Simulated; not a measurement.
Results of a calculation; reference values are marked as such.
Species: the curium ion Cm4+. Configuration: [Rn] 5f6. Code: a radial shooting solver on a logarithmic mesh with Libxc functionals. Model: scalar-relativistic Kohn-Sham, PBE, spin-unpolarised, spherical densities, finite nucleus; Fermi nuclear charge, rms radius 5.8153 fm.

Normalised radial functions P(r) = r R(r), r in bohr:

r	5d
0.00125	0.0001
0.001681	0.0001
0.002241	0.0003
0.00299	0.0006
0.004019	0.0013
0.005361	0.0027
0.007208	0.0059
0.009613	0.0122
0.01292	0.0253
0.01724	0.0500
0.02299	0.0948
0.03091	0.1724
0.04123	0.2841
0.05543	0.4211
0.07393	0.5182
0.09861	0.4725
0.1326	0.1695
0.1768	-0.3279
0.2377	-0.7191
0.3171	-0.5620
0.4229	0.1871
0.5686	1.0373
0.7583	1.3066
1.02	0.9460
1.36	0.4399
1.828	0.1233
2.438	0.0203
3.252	0.0017
4.373	0.0000

5d: eigenvalue -161.83 eV, 2 radial nodes at r = 0.147, 0.398 bohr, <r> = 0.802 bohr, 90 % of the charge inside 1.16 bohr.

The run behind this needed 0.22 s of wall time on one thread (processor not recorded).
